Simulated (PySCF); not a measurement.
An unknown is described by computed data only.

Elements present: C, H and N. Monoisotopic mass: 121.0891 u.

- NMR, other nuclei: isotropic shieldings of nuclei other than C and H, by class: -27 (1 N) ppm [GIAO PBE0/pcSseg-1]
- Rotational structure: rotational constants A, B, C: 3.245, 1.361, 1.178 GHz [GFN2-xTB]
- 13C NMR: chemical shifts (computed TMS as zero) by class: 127.7 (1 C), 39.3 (1 C), 39.3 (1 C), 34.1 (1 C), 31.8 (1 C), 30.9 (1 C), 25.2 (1 C), 24.5 (1 C) ppm [GIAO PBE0/pcSseg-1]
- 1H NMR: chemical shifts (computed TMS as zero) by class: 2.63 (1 H), 2.45 (1 H), 2.33 (1 H), 2.27 (1 H), 2.17 (1 H), 2.09 (1 H), 2.04 (1 H), 1.98 (1 H), 1.77 (1 H), 1.76 (1 H), 0.85 (1 H) ppm [GIAO PBE0/pcSseg-1]
- Dipole: 4.32 D [PBE0/pcSseg-1]

The electronic properties come from PySCF, for the isolated species, density fitting. Levels stand in brackets. Geometry: GFN2-xTB; no solvent, vibrations or thermal averaging. NMR values are class means; diastereotopic atoms form classes of their own.

Task: Which formula fits the mass and the elements?

Result: C8H11N (calculated 121.0891). No other formula that holds each of these elements comes within 0.0003 u with a fitting electron parity and a possible valence count.

Task: Give a SMILES that accounts for the data.

Result: Numbering: `[N:1]#[C:2][C@@H:3]1[CH2:4][CH2:5][C@H:6]2[CH2:7][C@@H:8]1[CH2:9]2`. Its formula, C8H11N, gives 4 degrees of unsaturation: 2 rings and 2 π bonds in the structure found. 8 carbons fall into 8 classes; from least to most shielded: nitrile carbon [C2] (127.7 ppm), sp3 carbon at a ring junction [C8] (39.3 ppm), four-membered-ring carbon [C7] (39.3 ppm), sp3 carbon at a ring junction [C6] (34.1 ppm), ring CH2 carbon [C5] (31.8 ppm), sp3 carbon next to a nitrile [C3] (30.9 ppm), four-membered-ring carbon [C9] (25.2 ppm), ring CH2 carbon [C4] (24.5 ppm). Hydrogen classes from least to most shielded: 1 H on an sp3 carbon next to a nitrile, C3 (2.63 ppm), 1 H on an sp3 carbon at a ring junction, C8 (2.45 ppm), 1 H on a four-membered-ring carbon, C7 (2.33 ppm), 1 H on an sp3 carbon at a ring junction, C6 (2.27 ppm), 1 H on a ring CH2 carbon, C4 (2.17 ppm), 1 H on a ring CH2 carbon, C4 (2.09 ppm), 1 H on a ring CH2 carbon, C5 (2.04 ppm), 1 H on a four-membered-ring carbon, C9 (1.98 ppm), 1 H on a four-membered-ring carbon, C9 (1.77 ppm), 1 H on a ring CH2 carbon, C5 (1.76 ppm), 1 H on a four-membered-ring carbon, C7 (0.85 ppm). The other shieldings belong to: -27 ppm, nitrile nitrogen [N1]. The optimised geometry has point group C1 and is an asymmetric top. Structure: `N#C[C@@H]1CC[C@H]2C[C@@H]1C2`. Computed isomers that give other values at the same levels: `C#C[C@@H]1C[C@@H]2CC[C@H]1N2` (13C chemical shifts (computed TMS as zero) by class: 93.0 (1 C), 76.1 (1 C), 63.6 (1 C), 60.2 (1 C), 42.4 (1 C), 34.7 (1 C), 33.2 (1 C), 29.4 (1 C) ppm); `CNCc1ccccc1` (13C chemical shifts (computed TMS as zero) by class: 147.0 (1 C), 135.4 (2 C), 133.6 (2 C), 132.7 (1 C), 63.1 (1 C), 40.7 (1 C) ppm); `C=N[C@@]12C=C[C@@H](CC1)C2` (13C chemical shifts (computed TMS as zero) by class: 157.2 (1 C), 146.2 (1 C), 146.0 (1 C), 81.8 (1 C), 63.4 (1 C), 46.4 (1 C), 36.2 (1 C), 30.3 (1 C) ppm). The assignments are read from this structure; whether some other isomer fits the data as well wasn't checked. The mirror image fits equally.

Run times: 4 timed runs behind this (PBE0/pcSseg-1 NMR shielding; inputs of 20 atoms) took 31 to 54 s of wall time each, on one thread (processor not recorded).
